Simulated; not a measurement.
## Abstraction of Br: SiH2(CH3)Br + CHBr2 → SiH2(CH3) + CHBr3

Species: SiH2(CH3)Br, singlet; CHBr2 `Br[CH]Br`, doublet; SiH2(CH3), doublet; CHBr3 (bromoform) `BrC(Br)Br`, singlet. A radical takes Br: the energy is the difference in strength between the Si–Br bond broken and the C–Br bond made.

Shapes, held fixed at every level: PBE0-D4/def2-TZVP. Programs: an electronic-structure code. The zero-point and thermal change to 298 K, harmonic and unscaled (PBE0-D4/def2-TZVP), is +0.3 kJ/mol.

(1) Estimate ΔH(298 K) of this reaction.

Answers

(1) The highest level, CCSD(T)/def2-TZVPP, gives ΔH(298 K) = +146.9 kJ/mol; the levels span +139.2 to +187.7. The column of differences is taken from that level and isn't an error. No measured value is set beside it here. Open shells run unrestricted unless RO is named. Relativity is left out for Br unless named. Correlated rows may include outer-core shells of Br, which these sets cover unevenly. Core time is wall time times threads, on shared x86 and Arm servers, and rough.

| level | kind | ΔH(298 K) (kJ/mol) | less CCSD(T)/def2-TZVPP | core time (sum over the molecules) |
| --- | --- | --- | --- | --- |
| HF/def2-TZVPP | Hartree–Fock | +187.7 | +40.8 | – |
| PBE-D4/def2-TZVPP | GGA | +139.2 | -7.7 | 27 s |
| r2SCAN-D4/def2-TZVPP | meta-GGA | +157.7 | +10.8 | 60 s |
| PBE0-D4/def2-TZVPP | global hybrid | +150.7 | +3.8 | 34 s |
| wB97M-V/def2-TZVPP | range-separated hybrid | +156.7 | +9.8 | 2.3 min |
| wB97X-V/def2-TZVPP | range-separated hybrid | +158.6 | +11.7 | 91 s |
| CCSD(T)/def2-TZVPP | coupled cluster or CI | +146.9 | 0.0 | 14 min |

Time and hardware: 28 timed runs behind this (inputs of 4 to 8 atoms) took 1.1 s to 2.4 min of wall time each (median 9.3 s), on 2 to 4 threads of Arm Neoverse V1 (where recorded). For example: PBE-D4/def2-TZVPP single point (4 runs), 1.1 to 4 s each; PBE0-D4/def2-TZVP vibrational analysis (4 runs), 42 s to 1.9 min each. The times give a sense of scale, and aren't a controlled comparison. Some hosts were shared, and the program was a development build.
